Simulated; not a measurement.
Consider the ligand exchange at the Si–F bond: `CO[SiH2][SiH2]F` + NH₃ → `CO[SiH2][SiH2]N` + H–F.

Program: an electronic-structure code. Geometries: PBE0-D4/def2-TZVP. ΔE: electronic, gas phase. CBS: MP2 limit from def2 TZ/QZ plus the TZ coupled-cluster correction, frozen cores. This one scheme is used for every species. DFT in def2-TZVPP. B3LYP here is the variant with VWN-RPA as its local correlation; programs differ in this. One conformer a species, not always the lowest.

`CO[SiH2][SiH2]F`:

Z-matrix (Å, degrees):
```
C
O 1 1.411
H 1 1.091 2 108.1
H 1 1.096 2 111.7 3 -119.4
H 1 1.096 2 111.4 3 119.2
Si 2 1.645 1 122.5 3 -179.6
Si 6 2.355 2 112.2 1 -65.0
H 6 1.493 2 110.7 1 56.8
H 6 1.485 2 106.6 1 175.7
F 7 1.612 6 109.6 2 61.2
H 7 1.489 6 111.2 2 -179.8
H 7 1.487 6 112.3 2 -57.8
```

NH₃:

Cartesian coordinates in Å:
```
N 0.130 -0.033 -0.248
H 0.515 -0.644 0.461
H 0.215 0.915 0.099
H -0.859 -0.238 -0.312
```

`CO[SiH2][SiH2]N`:

Z-matrix (Å, degrees):
```
C
O 1 1.410
H 1 1.096 2 111.7
H 1 1.091 2 108.2 3 119.7
H 1 1.097 2 111.2 3 -121.4
Si 2 1.648 1 122.4 3 55.5
Si 6 2.350 2 112.8 1 -61.4
H 6 1.498 2 110.1 1 59.9
H 6 1.485 2 106.1 1 177.1
N 7 1.731 6 108.7 2 66.0
H 7 1.489 6 111.4 2 -51.4
H 7 1.500 6 108.1 2 -168.0
H 10 1.009 7 118.9 6 -169.4
H 10 1.008 7 118.7 6 52.1
```

H–F:

Z-matrix (Å, degrees):
```
F
H 1 0.920
```

```
             level  ΔE (kJ/mol)
           PBE0-D4         76.2
          B3LYP-D4         84.4
               PBE         81.7
            r2SCAN         86.3
             B3LYP         91.6
SCS-MP2/def2-TZVPP         83.4
     HF/def2-QZVPP         99.5
    CCSD/CBS(def2)         82.7
```

(1) What does CCSD(T)/CBS give? (Best estimate.)

Largest T1 diagnostic among the species: 0.012.

Results:

(1) The calculation gave: +80.3 kJ/mol. The listed levels differ from it by -4.1, 4.1, 1.4, 6.0, 11.3, 3.1, 19.2, 2.4 kJ/mol.

In def2-TZVPP, CCSD(T) changes the Hartree–Fock value by −17.7 kJ/mol (the triples alone add −2.3 kJ/mol) and MP2 changes it by −20.0 kJ/mol. The D4 term adds −7.3 kJ/mol with B3LYP and −4.1 kJ/mol with PBE0; it sums over pairs of atoms, weighted by their polarisabilities, and B3LYP, whose exchange is more repulsive, gets the larger term.

CCSD(T)/CBS has its own doubt, a few kJ/mol and more with outer-core shells, so smaller differences from it don't rank the levels.

Wall-clock times of runs on species here (2 to 14 atoms): PBE0-D4/def2-TZVPP single point (4 runs), 0.15 to 3.3 s each on 2 to 4 threads; B3LYP-D4/def2-TZVPP single point (4 runs), 0.25 to 5.5 s each on 2 to 4 threads; CCSD(T)/def2-QZVPP single point (2 runs), 0.75 to 10 s each on 2 threads; PBE0-D4/def2-TZVP relaxation (4 runs), 0.76 to 39 s each on 2 to 4 threads; MP2/def2-QZVPP single point (2 runs), 23 to 26 s each on 4 threads; CCSD(T)/def2-TZVPP single point (4 runs), 0.25 s to 6.6 min each on 2 to 4 threads. They ran on various AMD EPYC and Intel Xeon processors (where recorded). Some hosts were shared, and the program was a development build.
